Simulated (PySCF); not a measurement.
A homologous series of growing length: n-germane fluoro/fluoro. All species are isolated molecules in the gas phase. One relaxed conformer stands for each flexible species; it need not be the lowest. Strings in code marks are SMILES.

Computed with PBE0-D3(BJ)/def2-TZVP // PBE-D3(BJ)/def2-SVP (PySCF). Excitations are Tamm–Dancoff values on a coarser integration grid. The basis has no diffuse functions, so Rydberg states are missing or too high.

```tsv
species	T1 excitation (TDA) (eV)	S1 oscillator strength	brightest of the four lowest singlets (TDA) (eV)	LUMO (eV)	S1–T1 gap (TDA) (eV)
n = 2 (`[GeH2]([GeH2][F])[F]` (F–Ge–Ge–F torsion 177°))	5.13	0.014	7.70	-1.38	0.72
n = 5 (`[F][GeH2][GeH2][GeH2][GeH2][GeH2][F]`)	4.60	0.779	5.49	-1.54	0.89
n = 7 (`[GeH2]([GeH2][GeH2][GeH2][GeH2][GeH2][F])[GeH2][F]`)	4.35	2.02	5.15	-1.65	0.80
n = 8 (`[F][GeH2][GeH2][GeH2][GeH2][GeH2][GeH2][GeH2][GeH2][F]`)	4.26	2.55	5.00	-1.69	0.73
```
